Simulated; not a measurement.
Geometry optimisation, DFT PBE-D3(BJ), scalar-relativistic, plane waves, PAW.

Input:

```yaml
crystal:
  lattice:
    - [7.573114, 0.0, 0.0]
    - [3.786557, 6.558509, 0.0]
    - [0.0, 0.0, 16.776426]
  atoms:
    - { symbol: H, position: [0.1111111, 0.11111111, 0.05960745] }
    - { symbol: H, position: [0.44444442, 0.11111111, 0.05960745] }
    - { symbol: H, position: [0.77777774, 0.11111111, 0.05960745] }
    - { symbol: H, position: [0.1111111, 0.44444443, 0.05960745] }
    - { symbol: H, position: [0.44444442, 0.44444443, 0.05960745] }
    - { symbol: H, position: [0.77777774, 0.44444443, 0.05960745] }
    - { symbol: H, position: [0.1111111, 0.77777775, 0.05960745] }
    - { symbol: H, position: [0.44444442, 0.77777775, 0.05960745] }
    - { symbol: H, position: [0.77777773, 0.77777775, 0.05960745] }
    - { symbol: C, position: [0.1111111, 0.11111111, 0.12517565] }
    - { symbol: C, position: [0.44444442, 0.11111111, 0.12517565] }
    - { symbol: C, position: [0.77777774, 0.11111111, 0.12517565] }
    - { symbol: C, position: [0.1111111, 0.44444443, 0.12517565] }
    - { symbol: C, position: [0.44444442, 0.44444443, 0.12517565] }
    - { symbol: C, position: [0.77777774, 0.44444443, 0.12517565] }
    - { symbol: C, position: [0.1111111, 0.77777775, 0.12517565] }
    - { symbol: C, position: [0.44444442, 0.77777775, 0.12517565] }
    - { symbol: C, position: [0.77777773, 0.77777775, 0.12517565] }
    - { symbol: C, position: [-0.11111111, 0.22222221, 0.15589048] }
    - { symbol: C, position: [0.22222221, 0.22222221, 0.15589048] }
    - { symbol: C, position: [0.55555553, 0.22222221, 0.15589048] }
    - { symbol: C, position: [-0.11111111, 0.55555554, 0.15589048] }
    - { symbol: C, position: [0.22222221, 0.55555554, 0.15589048] }
    - { symbol: C, position: [0.55555552, 0.55555554, 0.15589048] }
    - { symbol: C, position: [-0.11111111, 0.88888886, 0.15589048] }
    - { symbol: C, position: [0.2222222, 0.88888886, 0.15589048] }
    - { symbol: C, position: [0.55555552, 0.88888886, 0.15589048] }
    - { symbol: C, position: [-0.11111111, 0.22222221, 0.24803498] }
    - { symbol: C, position: [0.22222221, 0.22222221, 0.24803498] }
    - { symbol: C, position: [0.55555553, 0.22222221, 0.24803498] }
    - { symbol: C, position: [-0.11111111, 0.55555554, 0.24803498] }
    - { symbol: C, position: [0.22222221, 0.55555554, 0.24803498] }
    - { symbol: C, position: [0.55555552, 0.55555554, 0.24803498] }
    - { symbol: C, position: [-0.11111111, 0.88888886, 0.24803498] }
    - { symbol: C, position: [0.2222222, 0.88888886, 0.24803498] }
    - { symbol: C, position: [0.55555552, 0.88888886, 0.24803498] }
    - { symbol: C, position: [0.0, 0.0, 0.27874981] }
    - { symbol: C, position: [0.33333332, 0.0, 0.27874981] }
    - { symbol: C, position: [0.66666663, 0.0, 0.27874981] }
    - { symbol: C, position: [0.0, 0.33333332, 0.27874981] }
    - { symbol: C, position: [0.33333331, 0.33333332, 0.27874981] }
    - { symbol: C, position: [0.66666663, 0.33333332, 0.27874981] }
    - { symbol: C, position: [-1.0e-08, 0.66666664, 0.27874981] }
    - { symbol: C, position: [0.33333331, 0.66666664, 0.27874981] }
    - { symbol: C, position: [0.66666663, 0.66666664, 0.27874981] }
    - { symbol: H, position: [0.66666663, 0.0, 0.34431801] }
    - { symbol: H, position: [0.0, 0.33333332, 0.34431801] }
    - { symbol: H, position: [0.33333331, 0.33333332, 0.34431801] }
    - { symbol: H, position: [0.66666663, 0.33333332, 0.34431801] }
    - { symbol: H, position: [-1.0e-08, 0.66666664, 0.34431801] }
    - { symbol: H, position: [0.33333331, 0.66666664, 0.34431801] }
    - { symbol: H, position: [0.66666663, 0.66666664, 0.34431801] }
    - { symbol: "N", position: [-1.0e-08, 0.83333331, 0.32762792] }
    - { symbol: H, position: [0.1111111, 1.11111107, 0.3258397] }
    - { symbol: H, position: [0.05654115, 0.91861378, 0.36220024] }
    - { symbol: H, position: [-0.14189231, 0.89044291, 0.36220024] }
basis:
  ecutwfc: 420.0
kpoints:
  mp_grid: { grid: [2, 2, 1] }
hamiltonian:
  xc: pbe
  dispersion: d3bj
  pseudopotentials: { kind: paw, paw: { folder: soft_1 } }
scf:
  occupations: { method: gaussian, width: 0.02 }
  lower_state_search: "off"
relax:
  f_tol: 0.03
  max_steps: 60
  adjacent_minimum: "off"
  constraints:
    - { sites: [0, 1, 2, 3, 4, 5, 6, 7, 8, 9, 10, 11, 12, 13, 14, 15, 16, 17, 18, 19, 20, 21, 22, 23, 24, 25, 26] }
output:
  write_density: true
  write_potential: true
  elf: true
  volumetric_format: npy
```

Command:

```bash
$ dft run input.yaml --threads 2 --pin off --max-ram 5120MiB --backend cpu --events-out ev --progress --plain --runs-dir out
```

**Question.** Where does it end, and by what steps?

**Answer.** It converged. Limits of this set-up: thin slab, slab without dipole correction. After 13 steps the energy has fallen by 18.853 eV; H54 moved furthest, 1.52 Å. The start is strongly strained (largest force component 17 eV/Å), so its close contacts needn't be bonds. Parted: C34–N53 (1.52 → 2.45 Å), C43–N53 (1.51 → 2.88 Å). Joined: C38–H54 (1.66 → 1.11 Å).

```
step  energy less start (eV)  largest force component (eV/Å)  accepted
   0                  0.0000                          16.714       yes
   1                 -5.5250                          12.154       yes
   2                 -9.9493                           7.369       yes
   3                -12.9897                           4.162       yes
   4                -15.0634                           3.325       yes
   5                -16.3979                           1.969       yes
   6                -17.3543                           1.401       yes
   7                -18.0397                           1.018       yes
   8                -18.4914                           0.507       yes
   9                -18.7240                           0.288       yes
  10                -18.8133                           0.253       yes
  11                -18.8513                           0.057       yes
  12                -18.8519                           0.074       yes
  13                -18.8525                           0.008       yes
```

```xyz
56
Lattice="7.5731 0.0000 0.0000 3.7866 6.5585 0.0000 0.0000 0.0000 16.7764" Properties=species:S:1:pos:R:3
H 1.262 0.729 1.000
H 3.787 0.729 1.000
H 6.311 0.729 1.000
H 2.524 2.915 1.000
H 5.049 2.915 1.000
H 7.573 2.915 1.000
H 3.787 5.101 1.000
H 6.311 5.101 1.000
H 8.835 5.101 1.000
C 1.262 0.729 2.100
C 3.787 0.729 2.100
C 6.311 0.729 2.100
C 2.524 2.915 2.100
C 5.049 2.915 2.100
C 7.573 2.915 2.100
C 3.787 5.101 2.100
C 6.311 5.101 2.100
C 8.835 5.101 2.100
C 0.000 1.457 2.615
C 2.524 1.457 2.615
C 5.049 1.457 2.615
C 1.262 3.644 2.615
C 3.787 3.644 2.615
C 6.311 3.644 2.615
C 2.524 5.830 2.615
C 5.049 5.830 2.615
C 7.573 5.830 2.615
C 0.000 1.459 4.168
C 2.525 1.458 4.161
C 5.048 1.458 4.161
C 1.262 3.644 4.157
C 3.787 3.643 4.160
C 6.311 3.644 4.157
C 2.523 5.826 4.169
C 5.050 5.826 4.169
C 7.573 5.828 4.155
C 0.000 -0.005 4.695
C 2.529 -0.001 4.645
C 5.043 -0.001 4.645
C 1.264 2.191 4.644
C 3.786 2.187 4.646
C 6.309 2.191 4.645
C 2.521 4.366 4.650
C 5.052 4.366 4.649
C 7.573 4.371 4.644
H 5.004 -0.008 5.751
H 1.274 2.218 5.751
H 3.786 2.189 5.754
H 6.300 2.216 5.751
H 2.523 4.361 5.752
H 5.049 4.363 5.752
H 7.573 4.372 5.752
N 3.788 6.464 6.168
H 6.351 6.549 5.751
H 4.583 6.973 6.552
H 2.959 6.917 6.550
```

Whether the end is a true minimum wasn't checked by a vibrational analysis.

The run took 3.3 min on 2 threads of Arm Neoverse V2, with other jobs on the host, peak memory 1.7 GiB.
